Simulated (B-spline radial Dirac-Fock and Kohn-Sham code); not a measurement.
**X-ray form factors of lawrencium in several charge states**

These are calculated numbers from a radial atomic solver; the model is relativistic Hartree-Fock (Dirac-Fock) wave functions, averaged over the configuration.

Configurations: Lr³⁵⁺ [Xe] 4f14; Lr³⁶⁺ [Kr] 4d10 4f14 5s2 5p5; Lr³⁷⁺ [Kr] 4d10 4f14 5s2 5p4. The first column is f₀ of Lr³⁵⁺, the others are differences from it.

```tsv
s (Å⁻¹)	Lr³⁵⁺	Δ Lr³⁶⁺	Δ Lr³⁷⁺
0	68.000	-1.000	-2.000
0.05	67.890	-0.993	-1.986
0.1	67.563	-0.973	-1.946
0.15	67.025	-0.939	-1.880
0.2	66.285	-0.894	-1.791
0.25	65.355	-0.839	-1.680
0.3	64.252	-0.775	-1.553
0.35	62.994	-0.704	-1.412
0.4	61.601	-0.628	-1.262
0.45	60.093	-0.550	-1.106
0.5	58.491	-0.471	-0.949
0.6	55.094	-0.318	-0.645
0.7	51.568	-0.184	-0.376
0.8	48.051	-0.076	-0.159
0.9	44.647	+0.001	-0.002
1	41.430	+0.049	+0.095
1.1	38.440	+0.071	+0.141
1.2	35.695	+0.073	+0.146
1.4	30.919	+0.041	+0.084
1.6	26.991	-0.002	-0.002
```
